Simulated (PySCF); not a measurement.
AlCl3H2O, neutral, multiplicity 1. Atoms are numbered in the order given.

```xyz
7

Al     0.0266    -0.0548     0.0000
Cl     0.1679    -2.1548     0.0000
Cl     0.4765     0.9593     1.8149
Cl     0.4765     0.9593    -1.8149
O     -1.8935     0.3685     0.0000
H     -2.1267     0.8910    -0.7878
H     -2.1267     0.8910     0.7878
```

Geometry: B3LYP-D3(BJ)/def2-SVP. The structure was generated by enumeration; whether it is a known compound was not checked.

The numbers are results of PySCF with PBE/pcSseg-1, not measurements.

GIAO shieldings, no solvent; atoms alike by connectivity are averaged. δ = σ(ref) − σ: ³⁵Cl against HCl (σ = 936.5 ppm); ¹⁷O against H2O (σ = 334.3 ppm); ¹H against TMS (σ = 31.49 ppm), references at their B3LYP-D3(BJ)/def2-TZVP geometries, non-relativistic (without spin–orbit terms, shifts of atoms bonded to Cl or Br come out too high).

Estimate the chemical shifts. (An estimate is asked for; the answer gives what the named calculation found.)


| nucleus | atoms | count | δ (ppm) |
|---|---|---|---|
| ³⁵Cl | Cl2, Cl3, Cl4 | 3 | 15.4 |
| ¹⁷O | O5 | 1 | 73.5 |
| ¹H | H6, H7 | 2 | 3.56 |
